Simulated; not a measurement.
A set of 12 reactions (silylene extrusion), with CCSD(T)/CBS values in kJ/mol:

```csv
reaction,ΔE
`C[SiH2][SiH](O)F` → `O[SiH2]F` + `C[SiH]`,222.3
`O=C[SiH2]CS` → `O=CCS` + `[SiH2]`,226.8
`CBC[SiH2]O` → `CBC` + `O[SiH]`,202.7
`C[SiH](F)S` → H–F + `C[Si]S`,310.6
`C[SiH](F)S` → CH₄ + `F[Si]S`,151.1
`C=C[SiH](F)OC` → `CO[Si]F` + `C=C`,142.6
`C[SiH2][S][GaH2]` → `[SH][GaH2]` + `C[SiH]`,302.0
`N[SiH2]S[SiH3]` → `[SiH3]S` + `N[SiH]`,229.7
`C[SiH2]F` → `CF` + `[SiH2]`,470.0
`[SiH3]/C=C(\[SiH3])Cl` → `[SiH3]/C=C/Cl` + `[SiH2]`,230.2
`C[SiH](Cl)CN` → `CCN` + `[SiH]Cl`,234.9
`C[SiH](Cl)CN` → `C[Si]Cl` + CH₃NH₂,188.3
```

Calculated with an electronic-structure code (gas phase, PBE0-D4/def2-TZVP geometries, no zero-point term in ΔE). CBS: MP2 limit from def2 TZ/QZ plus the TZ coupled-cluster correction, frozen cores. This one scheme is used for every species. Double bonds are as drawn, so ΔE can hold a change between cis and trans. Functionals use def2-TZVPP. B3LYP here is the variant with VWN-RPA as its local correlation; programs differ in this. For Ga outer-core shells are correlated without core-valence functions, which leaves a few kJ/mol of doubt a bond. Scalar relativity is left out up to krypton. Each species was taken in one conformer, which may not be the lowest.

(1) Give the mean, mean absolute and largest difference (level minus CCSD(T)/CBS, kJ/mol) for: PBE-D4, PBE0-D4, B3LYP-D4, B2PLYP, r2SCAN, B3LYP, HF/def2-TZVPP, MP2/def2-TZVPP, SCS-MP2/def2-TZVPP, MP2/def2-QZVPP, SCS-MP2/def2-QZVPP, HF/CBS(def2), MP2/CBS(def2), CCSD/CBS(def2). (An estimate is asked.)

The largest T1 diagnostic in the set is 0.016, for `O[SiH]` (customary mark 0.02).

CCSD(T)/CBS is a level of theory with its own doubt, and the functionals carry their triple-zeta basis error, so these figures describe this set and don't rank the functionals.

Answers

(1) The calculation gave: 
| level | mean | mean absolute | largest |
| --- | --- | --- | --- |
| PBE-D4 | -5.3 | 8.6 | -15.3 |
| PBE0-D4 | 7.3 | 7.4 | 20.4 |
| B3LYP-D4 | -8.5 | 8.5 | -15.6 |
| B2PLYP | -9.7 | 9.8 | -13.6 |
| r2SCAN | 12.2 | 12.2 | 19.3 |
| B3LYP | -23.9 | 23.9 | -28.6 |
| HF/def2-TZVPP | -15.5 | 18.3 | -30.7 |
| MP2/def2-TZVPP | 11.8 | 11.8 | 18.7 |
| SCS-MP2/def2-TZVPP | 0.3 | 1.9 | 7.7 |
| MP2/def2-QZVPP | 15.9 | 15.9 | 26.1 |
| SCS-MP2/def2-QZVPP | 4.7 | 5.0 | 10.5 |
| HF/CBS(def2) | -14.9 | 18.1 | -29.8 |
| MP2/CBS(def2) | 18.7 | 18.7 | 30.0 |
| CCSD/CBS(def2) | -2.6 | 3.2 | -6.9 |

Wall-clock times of runs on species here (2 to 14 atoms): PBE-D4/def2-TZVPP single point (31 runs), 0.2 to 7 s each on 2 to 4 threads, plus one NVIDIA H100 GPU for one of the runs; B3LYP-D4/def2-TZVPP single point (31 runs), 0.25 to 11 s each on 2 to 4 threads, plus one NVIDIA H100 GPU for one of the runs; PBE0-D4/def2-TZVP relaxation (31 runs), 0.76 s to 2.4 min each on 2 to 4 threads, plus one NVIDIA H100 GPU for 2 of the runs; PBE0-D4/def2-TZVP vibrational analysis (26 runs), 0.9 s to 4.6 min each on 2 to 4 threads, plus one NVIDIA H100 GPU for one of the runs. They ran on various AMD EPYC, Arm Neoverse and Intel Xeon processors (where recorded). Some hosts and some GPUs were shared, so the times are rough. The program was a development build.
